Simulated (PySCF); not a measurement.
Field gradients from PBE0/pcSseg-1 densities (PySCF, non-relativistic) at GFN2-xTB geometries, isolated species, one conformer each; χzz is the principal value of largest magnitude, with Q(17O) = −0.0256 b, Q(14N) = 0.02044 b. GFN2-xTB bond lengths can be off by several hundredths of an ångström, more for odd bonds, and the gradients follow them. These gradients aren't converged with respect to the basis.

(1) These 17O couplings (χzz in MHz, η) are listed in rising order: (-12.01, 0.67); (-10.20, 0.32); (-8.893, 0.10); (9.626, 0.06); (10.93, 0.23). Assign them to: the ether oxygen of `C=C([SiH3])OCC#N`; the silyl ether oxygen of `N#C[SiH2]OC1CC1`; O6 (amide oxygen) in `[CH3:1][CH2:2][N:3]([CH3:4])[C:5](=[O:6])[CH:7]=[O:8]`; the carbonyl oxygen of `C=C([SiH3])/C=N/C=O`; the furan-type oxygen of `Nc1coc([SiH3])c1`.

(2) Rank these 14N sites by the size of the quadrupole coupling, smallest first.
A. N7 (pyridine-type nitrogen) in `[CH3:1][c:2]1[cH:3][c:4]([SiH3:5])[n:6][n:7][c:8]1[F:9]`
B. The nitrile nitrogen of `N#C[C@H]([SiH3])CC=O`
C. The imine nitrogen of `C=C([SiH3])/C=N/C=O`
D. The nitrile nitrogen of `C=C([SiH3])OCC#N`
E. The amide nitrogen of `CC(=O)[C@H](C)C(N)=O`
F. N3 (hydrazine nitrogen) in `[CH3:1][NH:2][NH2:3]`

Answers

(1) -12.01 MHz, η 0.67: the ether oxygen of `C=C([SiH3])OCC#N`; -10.20 MHz, η 0.32: the silyl ether oxygen of `N#C[SiH2]OC1CC1`; -8.893 MHz, η 0.10: the furan-type oxygen of `Nc1coc([SiH3])c1`; 9.626 MHz, η 0.06: O6 (amide oxygen) in `[CH3:1][CH2:2][N:3]([CH3:4])[C:5](=[O:6])[CH:7]=[O:8]`; 10.93 MHz, η 0.23: the carbonyl oxygen of `C=C([SiH3])/C=N/C=O`.

(2) C (4.131 MHz), E (4.332 MHz), B (4.532 MHz), D (4.830 MHz), A (5.770 MHz), F (6.517 MHz).

All sites together:

| nucleus | site | Vzz (au) | η | χzz (MHz) |
| --- | --- | --- | --- | --- |
| 17O | the ether oxygen of C=C([SiH3])OCC#N | 1.997 | 0.67 | -12.01 |
| 17O | the silyl ether oxygen of N#C[SiH2]OC1CC1 | 1.696 | 0.32 | -10.20 |
| 17O | O6 (amide oxygen) in [CH3:1][CH2:2][N:3]([CH3:4])[C:5](=[O:6])[CH:7]=[O:8] | -1.600 | 0.06 | 9.626 |
| 17O | the carbonyl oxygen of C=C([SiH3])/C=N/C=O | -1.817 | 0.23 | 10.93 |
| 17O | the furan-type oxygen of Nc1coc([SiH3])c1 | 1.478 | 0.10 | -8.893 |
| 14N | the nitrile nitrogen of C=C([SiH3])OCC#N | -1.006 | 0.18 | -4.830 |
| 14N | the nitrile nitrogen of N#C[C@H]([SiH3])CC=O | -0.944 | 0.09 | -4.532 |
| 14N | the imine nitrogen of C=C([SiH3])/C=N/C=O | -0.860 | 0.28 | -4.131 |
| 14N | N3 (hydrazine nitrogen) in [CH3:1][NH:2][NH2:3] | -1.357 | 0.44 | -6.517 |
| 14N | N7 (pyridine-type nitrogen) in [CH3:1][c:2]1[cH:3][c:4]([SiH3:5])[n:6][n:7][c:8]1[F:9] | -1.201 | 0.04 | -5.770 |
| 14N | the amide nitrogen of CC(=O)[C@H](C)C(N)=O | -0.902 | 0.13 | -4.332 |

Run times: 9 timed runs behind this (PBE0/pcSseg-1 NMR shielding; inputs of 9 to 17 atoms) took 6.1 to 66 s of wall time each (median 30 s), on one thread of various Arm Neoverse and Intel Xeon processors (where recorded). Some hosts were shared with other jobs.
